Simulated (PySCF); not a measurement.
Computed with PySCF with PBE-D3(BJ)/def2-TZVP // B3LYP-D3(BJ)/def2-TZVP. All species are isolated molecules in the gas phase. 

Reference species (SMILES): `C=C=C[O]` (neutral, multiplicity 2).

```yaml
dipole_moment: 3.31 D
```

Changed species: `[BH2]` (radical fragment; the reference has radical fragment).

Q: What does the change do to the dipole moment?

A: the dipole moment falls by 2.80 D, to 0.51 D.
